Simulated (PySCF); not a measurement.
**Diatomics of At with the halogens**

PBE with triple-zeta basis sets in PySCF, for the lowest determinant that a PBE0 search found; no spin–orbit coupling. De refers to high-spin ground-configuration atoms. A positive dipole means M(−)At(+).

```csv
M,basis,state (unpaired electrons),Re (Å),ωe (cm⁻¹),De (eV),μ (D)
F,def2-TZVPP,singlet (closed shell),2.031,553,3.30,2.46
Cl,def2-TZVPP,singlet (closed shell),2.435,346,2.58,1.75
Br,x2c-TZVPPall,singlet (closed shell),2.580,234,2.36,1.25
I,def2-TZVPP,singlet (closed shell),2.778,183,2.13,0.63
At,def2-TZVPP,singlet (closed shell),2.866,154,2.04,n/a
```

The shortest bond is that of AtF (2.031 Å), the longest that of At2 (2.866 Å).

The rows differ in basis set, which adds steps of its own.

Relativity is treated differently too: F scalar-relativistic core potentials; Cl scalar-relativistic core potentials; Br spin-free X2C; I scalar-relativistic core potentials; At scalar-relativistic core potentials.

Down a group bonds as a rule get longer and wavenumbers fall, partly through the reduced mass; this series shows no clear exception.

These are scalar-relativistic numbers at best; spin–orbit coupling would shift them, the dissociation energy most.
